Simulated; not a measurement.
```yaml
crystal:
  periodic: [true, true, true]
  atoms:
    - {symbol: C, position_ang: [-0.045281, 1.052538, -2.640095]}
    - {symbol: C, position_ang: [1.220692, 0.879133, -1.832486]}
    - {symbol: N, position_ang: [1.045454, 0.931544, -0.396358]}
    - {symbol: C, position_ang: [2.300290, 0.705524, 0.299584]}
    - {symbol: Ti, position_ang: [-0.395407, 1.227734, 0.739838]}
    - {symbol: Cl, position_ang: [-2.043768, 2.404776, -0.196521]}
    - {symbol: Cl, position_ang: [0.258973, 2.271525, 2.617201]}
    - {symbol: N, position_ang: [-1.107888, -0.422856, 1.207412]}
    - {symbol: C, position_ang: [-2.198496, -0.203464, 2.141222]}
    - {symbol: C, position_ang: [-0.937863, -1.824551, 0.908815]}
    - {symbol: C, position_ang: [0.158018, -2.137611, -0.081689]}
    - {symbol: H, position_ang: [0.181542, 0.923095, -3.700179]}
    - {symbol: H, position_ang: [-0.802056, 0.313417, -2.364867]}
    - {symbol: H, position_ang: [-0.480728, 2.041611, -2.500896]}
    - {symbol: H, position_ang: [1.682651, -0.089496, -2.077707]}
    - {symbol: H, position_ang: [1.953284, 1.645192, -2.126320]}
    - {symbol: H, position_ang: [2.754010, -0.239907, -0.023816]}
    - {symbol: H, position_ang: [3.012407, 1.514658, 0.095992]}
    - {symbol: H, position_ang: [2.155659, 0.658371, 1.381149]}
    - {symbol: H, position_ang: [-2.329141, 0.860494, 2.364262]}
    - {symbol: H, position_ang: [-3.146783, -0.568513, 1.727686]}
    - {symbol: H, position_ang: [-2.005427, -0.711500, 3.094156]}
    - {symbol: H, position_ang: [-0.746529, -2.362311, 1.849909]}
    - {symbol: H, position_ang: [-1.894532, -2.216023, 0.530549]}
    - {symbol: H, position_ang: [1.132864, -1.819615, 0.289529]}
    - {symbol: H, position_ang: [-0.020565, -1.648517, -1.040395]}
    - {symbol: H, position_ang: [0.196818, -3.215547, -0.252274]}
basis:
  gaussian: {orbitals: def2-TZVPP, final_grid: {core_spheres: 20, valence_spheres: 16, degree: 47}}
magnetization: {spin_polarized: true, initial_magnetization: 0}
hamiltonian: {xc: {name: PBE-QIDH}}
output: {forces: true}
```

```sh
$ dft run in.yaml --threads 11 --pin off --events-out ev --progress --plain --max-ram 110592MiB --backend cuda --devices 0, --max-vram 75GiB
```

It prints (some lines left out):

```
Error: YAML parse error: error: line 2 column 3: crystal: missing field `lattice` (a structure is typed as `lattice` and `atoms`, a molecule's as `atoms` in Å alone, or read from a run's directory, `checkpoint`)
 --> <input>:2:3
1 | crystal:
2 |   periodic: [true, true, true]
3 |   atoms:
4 |     - {symbol: C, position_ang: [-0.045281, 1.052538, -2.640095]}
```

Q: Something in this input is off. What?

A: The molecule is marked periodic without a cell. The program refused the input.
